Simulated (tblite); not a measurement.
Level: GFN2-xTB in tblite, geometry and Hessian alike; calculated harmonic values, unscaled, isolated species. Against measured fundamentals such values can be off by several per cent, at times by over 20. Modes of hydrogen on silicon can be 10 to 20 % off. One conformer each. Thermal functions are those of the rigid rotor and harmonic oscillator, without mixing of conformers.

**Question.** Order these by their heat capacity Cp at 200 K, highest first (J/(mol K)).
A. `C=C[C@@H]1C[C@H]([SiH3])CP1N`
B. `C[NH2+]CC1CCC1`
C. `C=C(CC)[Si@H](N)OC`
D. `C(C)N[SiH2][C@H](C)C=O`
E. `[H]/N=C\C(C)(C)[SiH2]OC`
F. `C[N+](C)=CC(C)(C)C`

**Answer.** C (143.5), A (141.5), E (138.7), D (136.4), F (131.5), B (94.3).

```json
{"SMILES": "C=C(CC)[Si@H](N)OC", "atoms": "21", "mass (u)": "131.08", "symmetry number": "1", "modes under 300 cm⁻¹": "11", "ZPE (kJ/mol)": "453.3", "S translation (J/(mol K))": "161.4", "S rotation": "117.3", "S vibration": "116.5", "S": "395.2", "Cp": "143.5"}
{"SMILES": "C=C[C@@H]1C[C@H]([SiH3])CP1N", "atoms": "23", "mass (u)": "159.06", "symmetry number": "1", "modes under 300 cm⁻¹": "9", "ZPE (kJ/mol)": "479.3", "S translation (J/(mol K))": "163.8", "S rotation": "122.3", "S vibration": "93.7", "S": "379.8", "Cp": "141.5"}
{"SMILES": "[H]/N=C\\C(C)(C)[SiH2]OC", "atoms": "21", "mass (u)": "131.08", "symmetry number": "1", "modes under 300 cm⁻¹": "11", "ZPE (kJ/mol)": "450.2", "S translation (J/(mol K))": "161.4", "S rotation": "116.9", "S vibration": "104.5", "S": "382.7", "Cp": "138.7"}
{"SMILES": "CCN[SiH2][C@H](C)C=O", "atoms": "21", "mass (u)": "131.08", "symmetry number": "1", "modes under 300 cm⁻¹": "10", "ZPE (kJ/mol)": "449.7", "S translation (J/(mol K))": "161.4", "S rotation": "118.9", "S vibration": "110.5", "S": "390.7", "Cp": "136.4"}
{"SMILES": "C[N+](C)=CC(C)(C)C", "atoms": "24", "mass (u)": "114.13", "symmetry number": "1", "modes under 300 cm⁻¹": "9", "ZPE (kJ/mol)": "573.4", "S translation (J/(mol K))": "159.6", "S rotation": "114.6", "S vibration": "82.7", "S": "356.9", "Cp": "131.5"}
{"SMILES": "C[NH2+]CC1CCC1", "atoms": "21", "mass (u)": "100.11", "symmetry number": "1", "modes under 300 cm⁻¹": "5", "ZPE (kJ/mol)": "511.2", "S translation (J/(mol K))": "158.0", "S rotation": "111.5", "S vibration": "61.4", "S": "330.8", "Cp": "94.3"}
```

Entropies and Cp are for 200 K and 1 bar.

Cost: 5 of the runs behind this (GFN2-xTB harmonic vibrations; inputs of 21 to 23 atoms) took 0.64 to 1.5 s of wall time each (median 1.1 s), on one thread of various Arm Neoverse and Intel Xeon processors. The hosts were shared with other jobs, which can slow a run.
